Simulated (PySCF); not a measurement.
## An excited-state table with gaps

Ga(H2O)Me3, C3H11GaO.
SMILES: `[CH3][Ga]([CH3])([CH3])<-[OH2]`

Computed with TDDFT wB97X-D/def2-SVPD, vertical, gas phase, core orbitals frozen in the response (PySCF). Isolated species at its PBE0-D3(BJ)/def2-SVP geometry, gas phase. The wB97X-D/def2-SVPD calculation is non-relativistic and has no spin–orbit coupling, an omission that weighs most on gallium.

Lowest singlets, with some entries withheld (?).

| state | ν̃ (cm⁻¹) | f | main configurations (H = HOMO, L = LUMO) |
| --- | --- | --- | --- |
| S1 | 48720 | 0.025 | H→L (79%), H-1→L (13%) |
| S2 | 50220 | 0.022 | ? |
| S3 | 54650 | 0.055 | H→L+1 (82%) |
| S4 | ? | 0.058 | H-1→L+1 (83%) |
| S5 | 61650 | 0.0010 | H→L+2 (58%), H-1→L+2 (32%) |
| S6 | 61890 | ? | H-1→L+2 (41%), H→L+2 (30%), H→L+3 (9%) |
| S7 | 64280 | ? | H-1→L+3 (40%), H→L+3 (26%), H-1→L+4 (10%) |
| S8 | 64670 | 0.015 | H→L+3 (42%), H-1→L+3 (30%), H-1→L+2 (8%) |
| S9 | 67060 | ? | H→L+4 (43%), H→L+8 (15%), H→L+6 (8%) |
| S10 | 68330 | 0.027 | H→L+5 (37%), H-1→L+5 (14%), H-1→L+4 (12%) |
| S11 | 68520 | 0.074 | ? |
| S12 | 69190 | 0.025 | ? |
| S13 | 69310 | 0.025 | H-1→L+4 (58%), H-1→L+5 (10%) |
| S14 | 69880 | 0.044 | H-1→L+5 (26%), H→L+8 (23%), H→L+6 (11%) |
| S15 | ? | 0.0013 | H-1→L+8 (53%), H→L+8 (9%) |

**Question.** Supply the missing values.

**Answer.** 
- S2: H-1→L (79%), H→L (13%)
- S4: ν̃ = 55030 cm⁻¹
- S6: f = 0.0077
- S7: f = 0.034
- S9: f = 0.041
- S11: H-2→L (56%), H-1→L+5 (15%), H-9→L (10%)
- S12: H→L+5 (28%), H→L+4 (25%), H→L+8 (20%)
- S15: ν̃ = 70820 cm⁻¹

**Question.** Where do the lowest triplets lie (Tamm–Dancoff)?

**Answer.** T1 5.93 eV, H→L (78%), H-1→L (13%); T2 6.12 eV, H-1→L (78%), H→L (12%); T3 6.55 eV, H→L+1 (75%), H→L+8 (8%); T4 6.59 eV, H-1→L+1 (76%), H-1→L+8 (9%). E(S1) − E(T1) = +0.11 eV.

**Question.** What is the mean static polarisability from the same response equations?

**Answer.** 75.7 au (11.21 Å³), with principal values 67.7, 79.4 and 79.9 au.

**Question.** How far apart are S10 and S12, in eV and cm⁻¹?

**Answer.** 8.578 − 8.472 = 0.106 eV, or about 860 cm⁻¹.

Timing: the TDDFT wB97X-D/def2-SVPD run behind this (16 atoms in its input) took 49 s of wall time on one thread of Intel Xeon Platinum 8375C, with a peak memory of 0.96 GiB. The host was shared, so the time is rough.
